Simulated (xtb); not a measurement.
xtb input (GFN-FF, started from the B3LYP-D3(BJ)/def2-TZVP geometry of triplet SiCl2; the force field has no electronic spin, so `--uhf 2` does not make the optimised structure that of the triplet):

```bash
xtb mol.xyz --gfnff --opt tight --chrg 0 --uhf 2
```
mol.xyz:
```
3

Si    -0.01747651     0.01787335     0.74815160
Cl     1.14481131     1.35055980    -0.31392892
Cl    -1.13041889    -1.36527904    -0.30219592
```

Output:

```
-----------------------------------------------------------
     |                   =====================                   |
     |                           x T B                           |
     |                   =====================                   |
     |                         S. Grimme                         |
     |          Mulliken Center for Theoretical Chemistry        |
     |                    University of Bonn                     |
      -----------------------------------------------------------

   xtb is free software: you can redistribute it and/or modify it under
   the terms of the GNU Lesser General Public License as published by
   the Free Software Foundation, either version 3 of the License, or
   (at your option) any later version.

   xtb is distributed in the hope that it will be useful,
   but WITHOUT ANY WARRANTY; without even the implied warranty of
   MERCHANTABILITY or FITNESS FOR A PARTICULAR PURPOSE.  See the
   GNU Lesser General Public License for more details.

   Cite this work as:
   * C. Bannwarth, E. Caldeweyher, S. Ehlert, A. Hansen, P. Pracht,
     J. Seibert, S. Spicher, S. Grimme, WIREs Comput. Mol. Sci., 2020, 11,
     e01493. DOI: 10.1002/wcms.1493

   for GFN2-xTB:
   * C. Bannwarth, S. Ehlert and S. Grimme., J. Chem. Theory Comput., 2019,
     15, 1652-1671. DOI: 10.1021/acs.jctc.8b01176
   for GFN1-xTB:
   * S. Grimme, C. Bannwarth, P. Shushkov, J. Chem. Theory Comput., 2017,
     13, 1989-2009. DOI: 10.1021/acs.jctc.7b00118
   for GFN0-xTB:
   * P. Pracht, E. Caldeweyher, S. Ehlert, S. Grimme, ChemRxiv, 2019, preprint.
     DOI: 10.26434/chemrxiv.8326202.v1
   for GFN-FF:
   * S. Spicher and S. Grimme, Angew. Chem. Int. Ed., 2020, 59, 15665-15673.
     DOI: 10.1002/anie.202004239

   for ALPB and GBSA implicit solvation:
   * S. Ehlert, M. Stahn, S. Spicher, S. Grimme, J. Chem. Theory Comput.,
     2021, 17, 4250-4261. DOI: 10.1021/acs.jctc.1c00471

   for ddCOSMO and CPCM-X implicit solvation:
   * M. Stahn, S. Ehlert, S. Grimme, J. Phys. Chem. A,
     2023, XX, XXXX-XXXX. DOI: 10.1021/acs.jpca.3c04382

   for DFT-D4:
   * E. Caldeweyher, C. Bannwarth and S. Grimme, J. Chem. Phys., 2017,
     147, 034112. DOI: 10.1063/1.4993215
   * E. Caldeweyher, S. Ehlert, A. Hansen, H. Neugebauer, S. Spicher,
     C. Bannwarth and S. Grimme, J. Chem. Phys., 2019, 150, 154122.
     DOI: 10.1063/1.5090222
   * E. Caldeweyher, J.-M. Mewes, S. Ehlert and S. Grimme, Phys. Chem. Chem. Phys.
     2020, 22, 8499-8512. DOI: 10.1039/D0CP00502A

   for sTDA-xTB:
   * S. Grimme and C. Bannwarth, J. Chem. Phys., 2016, 145, 054103.
     DOI: 10.1063/1.4959605

   in the mass-spec context:
   * V. Asgeirsson, C. Bauer and S. Grimme, Chem. Sci., 2017, 8, 4879.
[...]
     iter. time                 ...        0 min,  0.000 sec
 * total energy  :    -0.1214451 Eh     change       -0.1327068E-08 Eh
   gradient norm :     0.0000314 Eh/α   predicted    -0.3921880E-08 ( 195.53%)
   displ. norm   :     0.0001821 α      lambda       -0.3063268E-08
   maximum displ.:     0.0001671 α      in ANC's #1, #2, #3, ...

   *** GEOMETRY OPTIMIZATION CONVERGED AFTER 7 ITERATIONS ***

------------------------------------------------------------------------
 total energy gain   :        -0.0103532 Eh       -6.4967 kcal/mol
 total RMSD          :         0.5192458 a0        0.2748 Å
 total power (kW/mol):        -3.8831982 (step)********** (real)
------------------------------------------------------------------------

 ANCopt (total)                0 d,  0 h,  0 min,  0.001 sec
 optimizer setup                ...        0 min,  0.000 sec (  9.159%)
 model hessian                  ...        0 min,  0.000 sec ( 16.684%)
 ANC generation                 ...        0 min,  0.000 sec ( 10.269%)
 coordinate transformation      ...        0 min,  0.000 sec (  2.450%)
 single point calculation       ...        0 min,  0.000 sec ( 12.513%)
 optimization log               ...        0 min,  0.000 sec ( 12.268%)
 hessian update                 ...        0 min,  0.000 sec (  1.177%)
 rational function              ...        0 min,  0.000 sec ( 14.685%)

================
 final structure:
================
3
 xtb: 6.7.1 (edcfbbe)
Si          -0.02292697187861        0.02344757601099        0.98148030466402
Cl           0.97477501770967        1.14155511179343       -0.42970236885526
Cl          -0.95493213583106       -1.16184857780442       -0.41975117580876

 Bond Distances (Angstroems)
 ---------------------------
Si1-Cl2=2.0584       Si1-Cl3=2.0584       Cl2-Si1=2.0584       Cl3-Si1=2.0584
 Cl Si Rav=2.0584 sigma=0.0000  Rmin=2.0584  Rmax=2.0584     2

 selected bond angles (degree)
 --------------------
Cl3-Si1-Cl2= 93.76

 selected dihedral angles (degree)
 ---------------------------------

           -------------------------------------------------
          |                Final Singlepoint                |
           -------------------------------------------------
         :::::::::::::::::::::::::::::::::::::::::::::::::::::
         ::                     SUMMARY                     ::
         :::::::::::::::::::::::::::::::::::::::::::::::::::::
         :: total energy              -0.121445146382 Eh    ::
         :: gradient norm              0.000031410399 Eh/a0 ::
         ::.................................................::
         :: bond energy               -0.125006202382 Eh    ::
         :: angle energy               0.000223082213 Eh    ::
         :: torsion energy             0.000000000000 Eh    ::
         :: repulsion energy           0.013721349020 Eh    ::
         :: electrostat energy        -0.008756929615 Eh    ::
         :: dispersion energy         -0.001626445618 Eh    ::
         :: HB energy                  0.000000000000 Eh    ::
         :: XB energy                  0.000000000000 Eh    ::
         :: bonded atm energy          0.000000000000 Eh    ::
         :: external energy            0.000000000000 Eh    ::
         :: add. restraining           0.000000000000 Eh    ::
         :: total charge               0.000000000000 e     ::
         :::::::::::::::::::::::::::::::::::::::::::::::::::::

           -------------------------------------------------
          |                Property Printout                |
           -------------------------------------------------

molecular dipole:
                 x           y           z       tot (Debye)
 q only:       -0.015       0.015       0.624       1.587
           -------------------------------------------------
          |                Geometry Summary                 |
           -------------------------------------------------

      molecular mass/u    :       98.9913739
   center of mass at/Å    :        0.0006018      -0.0006155      -0.0257624
  moments of inertia/u·Å² :        0.3982449E+02   0.1600618E+03   0.1998863E+03
rotational constants/cm⁻¹ :        0.4232981E+00   0.1053195E+00   0.8433609E-01

 * 2 selected distances

     #   Z          #   Z                                           value/Å
     1  14 Si       2  17 Cl                                      2.0584001 (min)
     1  14 Si       3  17 Cl                                      2.0584001 (max)

 * 1 distinct bonds (by element types)

   Z      Z             #   av. dist./Å        max./Å        min./Å
  14 Si  17 Cl          2     2.0584001     2.0584001     2.0584001

optimized geometry written to: xtbopt.xyz

           -------------------------------------------------
          | TOTAL ENERGY               -0.121445146382 Eh   |
          | GRADIENT NORM               0.000031410399 Eh/α |
           -------------------------------------------------
########################################################################
[WARNING] Runtime exception occurred
-1- gfnff_setup: Could not read topology file.
########################################################################

------------------------------------------------------------------------
------------------------------------------------------------------------
 total:
 SCF:
 ANC optimizer:
Note: The following floating-point exceptions are signalling: IEEE_UNDERFLOW_FLAG IEEE_DENORMAL
normal termination of xtb
```
